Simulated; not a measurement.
A set of 12 reactions (ligand exchange), with CCSD(T)/CBS values in kJ/mol:

```csv
reaction,ΔE
`FC([SiH3])[SiH2][SiH3]` + `[OH][SnH3]` → `[SiH3][SiH2][O][SnH3]` + `FC[SiH3]`,-113.5
`[SiH3][SiH2]BCl` + `OC(F)(F)F` → `FC(F)(F)OBCl` + `[SiH3][SiH3]`,-130.0
`C[SiH](Cl)CCl` + NH₃ → `C[SiH](N)Cl` + `CCl`,-62.6
`C[O][AlH][Cl]` + H₂S → `C[O][AlH][SH]` + HCl,54.0
`O[SiH2]C(O)(F)F` + H₂S → `O[SiH2]S` + `OC(F)F`,-96.3
`S[SiH2][GaH2]` + `CNC` → `CN(C)[SiH2]S` + `[GaH3]`,-42.5
`CB(Cl)B[SiH3]` + `[OH][Sn][O][SiH3]` → `[SiH3][O][Sn][O][SiH3]` + `BB(C)Cl`,-109.4
`CN([SiH2]O)[SiH2]Cl` + H₂Se → `O[SiH2][SeH]` + `CN[SiH2]Cl`,-2.2
`CBC(C)N` + `OC=[Se]` → `CBOC=[Se]` + `CCN`,-128.6
`C[C](F)(F)[GeH3]` + CH₃OH → `C[O][GeH3]` + `CC(F)F`,-59.7
`O[Si]([SiH3])([SiH3])S` + `OC[TeH]` → `[SiH3]OC[TeH]` + `O[SiH]([SiH3])S`,-80.5
`CN([SiH2]O)[SiH2]Cl` + `CN[SiH3]` → `CN([SiH3])[SiH2]O` + `CN[SiH2]Cl`,-8.7
```

Gas-phase electronic energies from the program, PBE0-D4/def2-TZVP geometries. CCSD(T)/CBS is the MP2 limit (def2-TZVPP, def2-QZVPP) plus CCSD(T) − MP2 in def2-TZVPP, frozen cores. This one scheme is used for every species. Functionals use def2-TZVPP. B3LYP here is the variant with VWN-RPA as its local correlation; programs differ in this. Elements past krypton have def2 core potentials. For Ga, Ge, Se, Sn, Te outer-core shells are correlated without core-valence functions, which leaves a few kJ/mol of doubt a bond. Scalar relativity is left out up to krypton. One conformer a species, not always the lowest.

(1) Give the mean, mean absolute and largest difference (level minus CCSD(T)/CBS, kJ/mol) for: PBE0-D4, B3LYP-D4, ωB97X-V, ωB97M-V, PBE, PBE0, B3LYP, MP2/def2-TZVPP, SCS-MP2/def2-TZVPP, CCSD/def2-TZVPP, MP2/def2-QZVPP, SCS-MP2/def2-QZVPP, MP2/CBS(def2), CCSD/CBS(def2). (Estimate.)

The largest T1 diagnostic in the set is 0.017, for `CBOC=[Se]` (customary mark 0.02).

CCSD(T)/CBS is a level of theory with its own doubt, and the functionals carry their triple-zeta basis error, so these figures describe this set and don't rank the functionals.

Results:

(1) Computed: 
```json
{"level": "PBE0-D4", "mean": "5.1", "mean absolute": "7.4", "largest": "19.8"}
{"level": "B3LYP-D4", "mean": "0.2", "mean absolute": "2.0", "largest": "4.1"}
{"level": "ωB97X-V", "mean": "0.4", "mean absolute": "2.5", "largest": "-3.6"}
{"level": "ωB97M-V", "mean": "0.1", "mean absolute": "2.7", "largest": "-6.0"}
{"level": "PBE", "mean": "7.7", "mean absolute": "11.7", "largest": "30.9"}
{"level": "PBE0", "mean": "3.9", "mean absolute": "8.0", "largest": "19.4"}
{"level": "B3LYP", "mean": "-2.0", "mean absolute": "4.7", "largest": "-9.9"}
{"level": "MP2/def2-TZVPP", "mean": "-3.8", "mean absolute": "4.3", "largest": "-10.7"}
{"level": "SCS-MP2/def2-TZVPP", "mean": "-5.4", "mean absolute": "6.4", "largest": "-12.1"}
{"level": "CCSD/def2-TZVPP", "mean": "-2.2", "mean absolute": "3.1", "largest": "-7.2"}
{"level": "MP2/def2-QZVPP", "mean": "-3.7", "mean absolute": "3.9", "largest": "-10.0"}
{"level": "SCS-MP2/def2-QZVPP", "mean": "-5.4", "mean absolute": "6.0", "largest": "-12.4"}
{"level": "MP2/CBS(def2)", "mean": "-3.1", "mean absolute": "3.3", "largest": "-8.3"}
{"level": "CCSD/CBS(def2)", "mean": "-1.6", "mean absolute": "1.9", "largest": "-4.4"}
```

Wall-clock times of runs on species here (2 to 15 atoms): PBE0-D4/def2-TZVPP single point (45 runs), 0.2 to 10 s each on 2 to 4 threads, plus one NVIDIA H100 GPU for 4 of the runs; B97M-V/def2-TZVPP single point (32 runs), 0.55 to 17 s each on 2 to 4 threads, plus one NVIDIA H100 GPU for one of the runs; wB97M-V/def2-TZVPP single point (45 runs), 0.7 to 20 s each on 2 to 4 threads, plus one NVIDIA H100 GPU for 4 of the runs; MP2/def2-QZVPP single point (37 runs), 3.9 to 38 s each on 2 to 4 threads, plus one NVIDIA H100 GPU for 5 of the runs; PBE0-D4/def2-TZVP relaxation (45 runs), 0.6 s to 3.1 min each on 2 to 4 threads, plus one NVIDIA H100 GPU for 6 of the runs; PBE0-D4/def2-TZVP vibrational analysis (32 runs), 1.5 s to 3.2 min each on 2 to 4 threads, plus one NVIDIA H100 GPU for 2 of the runs. They ran on various AMD EPYC, Arm Neoverse and Intel Xeon processors (where recorded). Some hosts and some GPUs were shared, so the times are rough. The program was a development build.
